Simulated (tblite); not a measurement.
Problem. Give a GFN2-xTB geometry of `O[SiH](O)SC1CC1`.

Solution. 
```xyz
15
C3H8O2SSi angstrom
O      3.2765    0.2831   -0.9072
Si     1.9233    0.3905   -0.0222
O      1.7032    1.9353    0.3909
S      0.2957   -0.3407   -1.2227
C     -1.0489    0.0786   -0.1034
C     -1.5320   -0.9453    0.8741
C     -2.3780   -0.5717   -0.3053
H      3.4464   -0.4838   -1.4463
H      1.9647   -0.3090    1.2446
H      1.9717    2.6445   -0.1891
H     -1.0111    1.1152    0.1996
H     -1.0575   -1.9147    0.8634
H     -1.8272   -0.6111    1.8574
H     -2.4660   -1.2861   -1.1089
H     -3.2652    0.0230   -0.1469
```

Orientation and origin are arbitrary. Atoms count from 1 in this order. O1 (silanol oxygen) is bent (angle 120.8°). S4 (sulfur bonded to C and Si) is bent (angle 98.0°). The 3-membered ring C5–C6–C7 has internal angles of 59.8° to 60.2°. Of the pairs four or more bonds apart, O3···H11 is among the closest relative to their van der Waals radii: 2.84 Å, 104 % of the sum of Bondi's values.

Bonds between heavy atoms (Å): O1–Si2 1.620, Si2–O3 1.614, Si2–S4 2.151, S4–C5 1.799, C5–C6 1.496, C6–C7 1.499, C5–C7 1.493.

Computed geometry: GFN2-xTB, gas phase.

Point group: C1 (no symmetry element, even within 0.4 Å). Its GFN2-xTB frequencies are all real (lowest 34 cm⁻¹). One conformer, not necessarily the lowest (H–O1–Si2–O3 -163°, O1–Si2–O3–H 33°, O1–Si2–S4–C5 -173°, Si2–S4–C5–C6 -93°). 3 starts were optimised and ended at 0.00, 0.27 and 1.16 kcal/mol (GFN2-xTB); the lowest of these is shown.

Hardware: an Arm Neoverse V1 with one thread, no GPU, shared host with 32 logical CPUs at a one-minute load of 12. Cost: 0.43 s. These figures are those of the optimisation.
